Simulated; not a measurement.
All-electron atom: the chlorine ion Cl4+ in [Ne] 3s1.5 3p1 3d0.5 (fractional occupations, a model configuration).

Calculated with a radial shooting solver on a logarithmic mesh with Libxc functionals: Dirac Kohn-Sham, PBE, spin-unpolarised, spherical densities, finite nucleus; open shells fill j = l - 1/2 first; Fermi nuclear charge, rms radius 3.3654 fm.

Energy parts (hartree):
part                       energy
total                  -456.03644
kinetic                 458.55680
electron-nucleus      -1057.71025
Hartree                 169.36870
exchange-correlation    -26.25170

Orbitals (lengths in bohr, moments of r in powers of bohr):
| orbital | occ. | eigenvalue (hartree) | <r^4> | small-component weight |
|---|---|---|---|---|
| 1s1/2 | 2 | -103.6226 | 0.0003199 | 3.66e-03 |
| 2s1/2 | 2 | -11.67684 | 0.09682 | 5.78e-04 |
| 2p1/2 | 2 | -9.48818 | 0.08634 | 5.57e-04 |
| 2p3/2 | 4 | -9.42504 | 0.08804 | 5.53e-04 |
| 3s1/2 | 1.5 | -2.73252 | 6.617 | 1.21e-04 |
| 3p1/2 | 1 | -2.21329 | 9.105 | 1.06e-04 |
| 3p3/2 | 0 | -2.20561 | 9.214 | 1.05e-04 |
| 3d3/2 | 0.5 | -1.47107 | 16.65 | 6.88e-05 |
| 3d5/2 | 0 | -1.47049 | 16.67 | 6.88e-05 |
| 4s1/2 | 0 | -1.09139 | 137.6 | 4.35e-05 |
| 4p1/2 | 0 | -0.92883 | 196.4 | 3.90e-05 |
| 4p3/2 | 0 | -0.92667 | 198.0 | 3.88e-05 |

The highest occupied level is 3d3/2 at -40.030 eV. The configuration is held as typed, so some empty levels lie below it. The density falls to 0.001 e/bohr^3 at r = 2.93 bohr. The electron density at the nucleus is 3596 e/bohr^3. Summed over all electrons, <r^2> = 8.743 bohr^2, which gives a Langevin (diamagnetic) susceptibility term of -6.92 x 10^-6 cm^3/mol.

Cost: the calculation behind this needed 0.09 s on one thread (processor not recorded).
